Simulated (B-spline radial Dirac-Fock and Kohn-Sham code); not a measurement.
# Magnetic form factor of the 5f shell of Es¹⁵⁺

System: Es¹⁵⁺ in the configuration [Xe] 4f14 5d10 5f4 6s2.

Level of theory: relativistic Hartree-Fock (Dirac-Fock) wave functions, averaged over the configuration; a radial finite-basis atomic code. ⟨j_K⟩ is the integral of the 5f radial density with the spherical Bessel function j_K(4πsr), s = sin θ/λ.

Hund's rules give S = 2, L = 6, J = 4 for 5f4, so g = 0.600, and the dipole approximation is F = ⟨j0⟩ + C₂⟨j2⟩ with C₂ = (2 − g)/g = 2.333.

```tsv
s (Å⁻¹)	⟨j0⟩	⟨j2⟩	⟨j4⟩	⟨j6⟩	F (dipole)
0	1.0000	0.0000	0.0000	0.0000	1.0000
0.05	0.9843	0.0063	0.0000	0.0000	0.9989
0.1	0.9386	0.0242	0.0002	0.0000	0.9952
0.15	0.8667	0.0518	0.0011	0.0000	0.9877
0.2	0.7744	0.0858	0.0032	0.0001	0.9746
0.25	0.6685	0.1225	0.0072	0.0003	0.9542
0.3	0.5565	0.1580	0.0135	0.0007	0.9250
0.35	0.4451	0.1890	0.0224	0.0016	0.8862
0.4	0.3404	0.2131	0.0336	0.0031	0.8376
0.45	0.2465	0.2287	0.0467	0.0054	0.7801
0.5	0.1664	0.2352	0.0609	0.0087	0.7153
0.6	0.0512	0.2235	0.0891	0.0184	0.5727
0.7	-0.0088	0.1876	0.1114	0.0316	0.4289
0.8	-0.0281	0.1407	0.1234	0.0464	0.3003
0.9	-0.0231	0.0942	0.1242	0.0603	0.1967
1	-0.0073	0.0549	0.1155	0.0712	0.1210
1.1	0.0103	0.0260	0.1004	0.0778	0.0709
1.2	0.0249	0.0073	0.0821	0.0797	0.0418
1.4	0.0393	-0.0064	0.0459	0.0721	0.0243
1.6	0.0374	-0.0025	0.0193	0.0556	0.0317
```

Radial moments of the shell: ⟨r²⟩ = 0.8569, ⟨r⁴⟩ = 1.115, ⟨r⁶⟩ = 2.034 in powers of bohr.

Values without a named source are computed, but for edge energies of neutral atoms, which are taken from tables.
